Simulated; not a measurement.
Polarisability of neutral protactinium, [Rn] 5f2 6d1 7s2, at imaginary frequency. Calculated with a radial shooting solver on a logarithmic mesh with Libxc functionals: scalar-relativistic Kohn-Sham, LB94 model potential, spin-polarised, spherical densities, finite nucleus; open shells are filled with parallel spins first (spin-orbit coupling, left out, can overturn this in heavy ions); Fermi nuclear charge, rms radius 5.6995 fm. Response by self-consistent Sternheimer equations with the Hartree and adiabatic LDA kernel, the relativistic mass of each level held fixed and spin-orbit coupling left out.

w (hartree),alpha1(iw) (bohr^3)
0.00266,121.8
0.0143,120.7
0.0360,115.2
0.0697,101.0
0.118,78.57
0.186,54.67
0.280,35.63
0.413,22.78
0.605,14.56
0.892,9.167
1.35,5.472
2.12,2.973
3.59,1.404
6.94,0.5128
17.5,0.1144

Static values: alpha1 = 121.9 bohr^3 (18.06 angstrom^3; uncoupled 231.0). C6 = 1949, triple-dipole C9 = 165700 atomic units. One-pole (London) frequency 4 C6 / (3 alpha1^2) = 0.175 hartree, against 0.221 for minus the highest occupied eigenvalue. Recommended static value: 154 bohr^3 (Schwerdtfeger and Nagle, 2023 table).

The calculation behind this took 2.8 s of wall time on one thread (processor not recorded).
